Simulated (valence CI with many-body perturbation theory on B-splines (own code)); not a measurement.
# Level structure of Ds LXXX

Calculated by valence CI with perturbative core correlation (CI+MBPT): three valence electrons over a frozen Dirac-Fock core [Ar] 3d10, a basis of 9 s, 9 p, 8 d, 6 f, 3 g, 1 h functions for each j, with the one-electron correlation potential Σ1, the two-electron term Σ2, the three-electron term Σ3, Breit, model QED; selected CI, second order for the rest, scaled by the run's own slope (own B-spline code, finite nucleus).

No measured spectrum was set against this ion. As an estimate, large intervals hold to a few tenths of a per cent, small ones and those within an open d or f shell to about a per cent.

Levels 1 to 33 of 33, with energies above the lowest level, (4s^2 4p1/2) J=1/2. "Leading %" is the weight of the configuration and term that name the level; weights of strongly mixed levels are sums over their largest components and can fall short, so below about 35 % the name and the second component can differ from the true leading terms, or belong to a minority configuration. In the jj column 3d3/2^4 stands for four electrons in 3d with j = 3/2. Lifetimes count E1, E2, E3, M1 and M2 decay at the calculated energies, and are blank where another channel may lead or the interval is too uncertain; long ones can be off by a factor of two.

| No. | Configuration | Term | J | E (× 10³ cm⁻¹) | Leading % | Lifetime | g | Second component | Leading jj |
| --- | --- | --- | --- | --- | --- | --- | --- | --- | --- |
| 1 | 4s2 4p | 2P° | 1/2 | 0.00 | 100 |  | 0.644 |  | 4s^2 4p1/2 (100 %) |
| 2 | 4s 4p2 | 4P | 1/2 | 1654.2 | 47 | 8.48 ps | 2.022 | 33 % 4s 4p2 2S | 4s 4p1/2^2 (100 %) |
| 3 | 4s2 4p | 2P° | 3/2 | 6987.4 | 100 | 120 ps | 1.320 |  | 4s^2 4p3/2 (100 %) |
| 4 | 4s 4p2 | 4P | 3/2 | 8431.3 | 87 | 2.95 ps | 1.609 | 10 % 4s 4p2 2D | 4s 4p1/2 4p3/2 (100 %) |
| 5 | 4s 4p2 | 2D | 5/2 | 8559.1 | 65 | 19.4 ps | 1.322 | 35 % 4s 4p2 4P | 4s 4p1/2 4p3/2 (99 %) |
| 6 | 4s 4p2 | 2D | 3/2 | 8713.6 | 54 | 60.0 fs | 1.016 | 38 % 4s 4p2 2P | 4s 4p1/2 4p3/2 (95 %) |
| 7 | 4s 4p2 | 2P | 1/2 | 8739.0 | 68 | 34.7 fs | 1.304 | 32 % 4s 4p2 4P | 4s 4p1/2 4p3/2 (100 %) |
| 8 | 4s2 4d | 2D | 3/2 | 9410.5 | 95 | 27.2 fs | 0.796 |  | 4s^2 4d3/2 (95 %) |
| 9 | 4p3 | 2P° | 3/2 | 10360 | 46 | 87.3 fs | 1.304 | 26 % 4p3 2D° | 4p1/2^2 4p3/2 (94 %) |
| 10 | 4s2 4d | 2D | 5/2 | 10660 | 99 | 469 fs | 1.188 |  | 4s^2 4d5/2 (99 %) |
| 11 | 4s 4p 4d | 4F° | 3/2 | 10730 | 75 | 834 fs | 0.515 | 19 % 4s 4p 4d 2D° | 4s 4p1/2 4d3/2 (98 %) |
| 12 | 4s 4p 4d | 4F° | 5/2 | 10855 | 38 | 7.44 ps | 1.006 | 37 % 4s 4p 4d 2F° | 4s 4p1/2 4d3/2 (99 %) |
| 13 | 4s 4p 4d | 4D° | 1/2 | 11039 | 52 | 29.8 fs | 0.424 | 42 % 4s 4p 4d 2P° | 4s 4p1/2 4d3/2 (100 %) |
| 14 | 4s 4p 4d | 2P° | 3/2 | 11079 | 32 | 23.9 fs | 1.229 | 27 % 4s 4p 4d 4D° | 4s 4p1/2 4d3/2 (96 %) |
| 15 | 4s 4p 4d | 4P° | 5/2 | 12118 | 38 | 486 fs | 1.350 | 32 % 4s 4p 4d 4D° | 4s 4p1/2 4d5/2 (100 %) |
| 16 | 4s 4p 4d | 2F° | 7/2 | 12222 | 41 | 553 fs | 1.226 | 36 % 4s 4p 4d 4F° | 4s 4p1/2 4d5/2 (99 %) |
| 17 | 4s 4p 4d | 2F° | 5/2 | 12303 | 50 | 502 fs | 1.033 | 24 % 4s 4p 4d 2D° | 4s 4p1/2 4d5/2 (99 %) |
| 18 | 4s 4p 4d | 2P° | 3/2 | 12322 | 40 | 323 fs | 1.120 | 31 % 4s 4p 4d 2D° | 4s 4p1/2 4d5/2 (98 %) |
| 19 | 4p2 4d | 2D | 3/2 | 12616 | 43 | 2.44 ps | 0.781 | 32 % 4p2 4d 4F | 4p1/2^2 4d3/2 (99 %) |
| 20 | 4s2 4f | 2F° | 5/2 | 13074 | 99 | 743 fs | 0.845 |  | 4s^2 4f5/2 (99 %) |
| 21 | 4s2 4f | 2F° | 7/2 | 13490 | 99 | 1.36 ps | 1.132 |  | 4s^2 4f7/2 (99 %) |
| 22 | 4p2 4d | 2D | 5/2 | 13988 | 36 | 496 fs | 1.184 | 18 % 4p2 4d 4D | 4p1/2^2 4d5/2 (97 %) |
| 23 | 4s 4p 4f | 4G | 5/2 | 14512 | 67 | 651 fs | 0.696 | 12 % 4s 4p 4f 4F | 4s 4p1/2 4f5/2 (99 %) |
| 24 | 4s 4p 4f | 4G | 7/2 | 14622 | 37 | 707 fs | 0.987 | 36 % 4s 4p 4f 2G | 4s 4p1/2 4f5/2 (99 %) |
| 25 | 4s 4p 4f | 2D | 5/2 | 14686 | 30 | 690 fs | 1.058 | 25 % 4s 4p 4f 2F | 4s 4p1/2 4f5/2 (98 %) |
| 26 | 4s 4p 4f | 4F | 3/2 | 14692 | 47 | 565 fs | 0.650 | 41 % 4s 4p 4f 2D | 4s 4p1/2 4f5/2 (99 %) |
| 27 | 4s 4p 4f | 4D | 7/2 | 14955 | 39 | 1.48 ps | 1.220 | 27 % 4s 4p 4f 4F | 4s 4p1/2 4f7/2 (100 %) |
| 28 | 4s 4p 4f | 2G | 9/2 | 15066 | 42 | 1.60 ps | 1.175 | 32 % 4s 4p 4f 4G | 4s 4p1/2 4f7/2 (100 %) |
| 29 | 4s 4p 4f | 2G | 7/2 | 15100 | 44 | 1.36 ps | 1.048 | 27 % 4s 4p 4f 2F | 4s 4p1/2 4f7/2 (99 %) |
| 30 | 4s 4p 4f | 2D | 5/2 | 15122 | 42 | 1.07 ps | 1.067 | 29 % 4s 4p 4f 2F | 4s 4p1/2 4f7/2 (97 %) |
| 31 | 4s 4p2 | 4P | 5/2 | 15487 | 64 | 140 fs | 1.444 | 35 % 4s 4p2 2D | 4s 4p3/2^2 (99 %) |
| 32 | 4s 4p2 | 2S | 1/2 | 15719 | 67 | 48.3 fs | 1.961 | 21 % 4s 4p2 4P | 4s 4p3/2^2 (100 %) |
| 33 | 4s 4p2 | 2P | 3/2 | 15761 | 57 | 23.5 fs | 1.187 | 32 % 4s 4p2 2D | 4s 4p3/2^2 (99 %) |

The ionisation energy to 4s2 1S_0 of the next ion comes out as 7351 eV (NIST: 7350 ± 140 eV (theoretical)). All 33 levels together are meant to be complete up to 16107 × 10³ cm⁻¹.

Timing: the calculation behind this took 35 s of wall time on one thread of Arm Neoverse V1. The host was shared with other jobs, which can slow a run.
